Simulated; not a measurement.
`C#C[SiH2]C#N` and `C#C[SiH2][GeH3]` differ in one atom or group.

PBE0-D4/def2-TZVP geometries, multiplicity 1.

Scalar relativity is left out up to krypton.

```
                                          property  `C#C[SiH2]C#N`
  size of the dipole moment (B3LYP/def2-TZVPP) / D            3.79
size of the dipole moment (ωB97M-V/def2-TZVPP) / D            3.79
           HOMO–LUMO gap (ωB97M-V/def2-TZVPP) / eV           12.21
                LUMO energy (PBE0/def2-TZVPP) / eV           -1.03
             HOMO energy (ωB97M-V/def2-TZVPP) / eV          -11.16
                 LUMO energy (PBE/def2-TZVPP) / eV           -1.98
```

What does the change do to each property? (Estimate.)

The calculation gave: 
```csv
property,`C#C[SiH2][GeH3]`,shift
size of the dipole moment (B3LYP/def2-TZVPP) / D,0.42,-3.37
size of the dipole moment (ωB97M-V/def2-TZVPP) / D,0.47,-3.32
HOMO–LUMO gap (ωB97M-V/def2-TZVPP) / eV,11.45,-0.76
LUMO energy (PBE0/def2-TZVPP) / eV,-0.33,0.70
HOMO energy (ωB97M-V/def2-TZVPP) / eV,-9.89,1.27
LUMO energy (PBE/def2-TZVPP) / eV,-1.24,0.74
```

With PBE0 the HOMO rises by 1.09 eV and the LUMO rises by 0.70 eV, so the gap narrows by about 0.39 eV. PBE moves the HOMO by 0.96 eV and ωB97M-V by 1.27 eV. The zero-point energy changes by 38.5 kJ/mol with +6 modes. Dipoles are sizes alone; their direction can turn.

B3LYP here is the variant with VWN-RPA as its local correlation; programs differ in this.

Positive LUMOs are unbound, so they and the gaps depend on the basis.

Wall-clock times of runs on species here (8 to 10 atoms): PBE0-D4/def2-TZVPP single point (2 runs), 3.2 to 4.7 s each; B97M-V/def2-TZVPP single point (2 runs), 7.5 to 9.5 s each; PBE0-D4/def2-TZVP relaxation (2 runs), 23 to 28 s each; PBE0-D4/def2-TZVP vibrational analysis (2 runs), 2 to 2.3 min each. They ran on 2 to 4 threads of Arm Neoverse N1 or Arm Neoverse V2 (where recorded). Some hosts were shared, so the times are rough. The program was a development build.
